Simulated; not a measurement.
Species: Hg I. Configuration: [Kr] 4d10 4f14 5s2 5p5.75 5d10 6s2 6p0.25 (fractional occupations, a model configuration).

All-electron calculation, scalar-relativistic Kohn-Sham, r2SCAN, spin-unpolarised, spherical densities, finite nucleus; meta-GGA in the generalised Kohn-Sham scheme; Fermi nuclear charge, rms radius 5.4648 fm. Program: a radial shooting solver on a logarithmic mesh with Libxc functionals.

Energy parts (Ry):
total: -39239.2323
kinetic: 44024.8266
electron-nucleus: -97723.9231
Hartree: 15201.4146
exchange-correlation: -741.5503

Orbitals (lengths in bohr, moments of r in powers of bohr; r(90%) holds 90 % of the orbital's charge):
orbital  occ.  eigenvalue (Ry)      <r>   <1/r>      <r^2>  r(90%)
1s          2        -6118.191  0.01659   97.53  0.0003810  0.0304
2s          2        -1086.633  0.06992   22.90   0.005796   0.109
2p          6        -937.0484  0.06329   20.28   0.004899   0.103
3s          2        -258.8178   0.1805   8.501    0.03728   0.265
3p          6        -215.4077   0.1820   7.729    0.03844   0.272
3d         10        -169.5937   0.1651   7.258    0.03189   0.256
4s          2        -57.52246   0.3992   3.640     0.1797   0.572
4p          6        -43.22890   0.4251   3.286     0.2053   0.616
4d         10        -26.16702   0.4487   2.947     0.2325   0.668
4f         14         -7.28758   0.4823   2.534     0.2807   0.771
5s          2         -8.99933   0.9040   1.499     0.9166    1.29
5p       5.75         -5.15433    1.040   1.277      1.222    1.51
5d         10         -0.85678    1.473  0.8992      2.581    2.29
6s          2         -0.57015    2.630  0.4860      7.934    3.93
6p       0.25         -0.08707    4.369  0.2989      23.39    7.10

The highest occupied level is 6p at -1.185 eV. Summed over all electrons, <r^2> = 64.90 bohr^2, which gives a Langevin (diamagnetic) susceptibility term of -51.4 x 10^-6 cm^3/mol. The density falls to 0.001 e/bohr^3 at r = 4.36 bohr.

The run behind this took 0.22 s on one thread of Arm Neoverse N1. The host was shared with other jobs, which can slow a run.
